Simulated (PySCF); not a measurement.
This PySCF input asks for the NMR shieldings of SMILES CB(C)C[CH2][GaH][Cl], C$_{4}$H$_{11}$BClGa; the geometry comes from GFN2-xTB.

```python
import basis_set_exchange as bse
import numpy as np
from pyscf import gto, dft
from pyscf.prop import nmr

atoms = """
C    -1.913619    1.367053   -0.904958
B    -1.074329    0.326124   -0.072033
C    -1.793659   -0.682560    0.901236
C     0.499348    0.305091   -0.251572
C     1.260498   -0.893899    0.327627
Ga    3.275570   -0.634584   -0.013295
Cl    4.008136    1.126696   -0.882009
H    -1.312607    2.096221   -1.442362
H    -2.624899    1.908522   -0.284099
H    -2.515292    0.837269   -1.643869
H    -2.851458   -0.478363    1.045365
H    -1.323183   -0.706015    1.883091
H    -1.711032   -1.697339    0.511183
H     0.748560    0.409814   -1.316152
H     0.881587    1.226918    0.211788
H     0.924871   -1.827019   -0.135294
H     1.079570   -0.991622    1.402410
H     4.433178   -1.685990    0.322113
"""
names = dict.fromkeys(["C", "B", "Ga", "Cl", "H"], "pcSseg-1")
basis = {el: gto.basis.parse(bse.get_basis(n, elements=[el], fmt="nwchem")) for el, n in names.items()}
mol = gto.M(atom=atoms, basis=basis, charge=0, verbose=0)
mf = dft.RKS(mol, xc="PBE0")
mf.grids.level = 2
mf.grids.alignment = dft.numint.BLKSIZE   # the property module wants whole blocks of grid points
mf.conv_tol = 1e-9
mf.kernel()

calc = nmr.RKS(mf)   # GIAO
C = mf.mo_coeff
Co = C[:, mf.mo_occ > 0]
resp = mf.gen_response(singlet=True, hermi=2)
def vind(x):   # induced exchange potential for any number of trial vectors
    d = np.einsum("pi,xij,qj->xpq", C, 2 * x.reshape(-1, C.shape[1], Co.shape[1]), Co, optimize=True)
    return np.einsum("xpq,pi,qj->xij", resp(d - d.transpose(0, 2, 1)), C, Co, optimize=True).ravel()
mo1, _ = nmr.rhf.solve_mo1(calc, with_cphf=vind)
sigma = calc.kernel(mo1)
for i, s in enumerate(sigma):   # ppm
    w = np.linalg.eigvalsh((s + s.T) / 2)
    print("%2d %-2s iso %8.1f  s11 %8.1f  s22 %8.1f  s33 %8.1f" % (i, mol.atom_pure_symbol(i), w.mean(), *w))
```

Q: What are the results?

A: 
```
 0 C  iso    171.0  s11    152.2  s22    173.4  s33    187.3
 1 B  iso      8.8  s11    -47.8  s22    -42.3  s33    116.7
 2 C  iso    174.9  s11    154.1  s22    182.3  s33    188.2
 3 C  iso    155.3  s11    129.9  s22    160.3  s33    175.8
 4 C  iso    161.2  s11    142.1  s22    157.3  s33    184.2
 5 Ga iso   1191.1  s11    982.3  s22   1236.8  s33   1354.2
 6 Cl iso    847.4  s11    558.1  s22    876.1  s33   1107.9
 7 H  iso     30.7  s11     26.4  s22     30.9  s33     34.8
 8 H  iso     30.8  s11     26.8  s22     29.3  s33     36.2
 9 H  iso     30.9  s11     27.5  s22     29.1  s33     36.2
10 H  iso     30.7  s11     26.7  s22     29.4  s33     35.9
11 H  iso     30.7  s11     25.8  s22     31.2  s33     35.2
12 H  iso     31.1  s11     26.2  s22     30.8  s33     36.2
13 H  iso     29.7  s11     24.4  s22     30.4  s33     34.2
14 H  iso     30.0  s11     25.4  s22     30.9  s33     33.8
15 H  iso     30.4  s11     25.9  s22     29.8  s33     35.5
16 H  iso     30.1  s11     25.2  s22     29.8  s33     35.3
17 H  iso     24.8  s11     18.9  s22     19.7  s33     36.0
```

These numbers come from an equivalent density-fitted implementation of the same equations, which agrees with the script to about 0.01 ppm for H and up to a few tenths of a ppm for heavy atoms, so last digits may differ.

Relativistic effects, spin–orbit coupling among them, are left out; they matter for Ga and for the light atoms bonded to it.

Size and cost of the density-fitted run: 205 basis functions, 71 s wall time on 1 thread of an Arm Neoverse N1, shared host; peak memory 0.87 GiB.
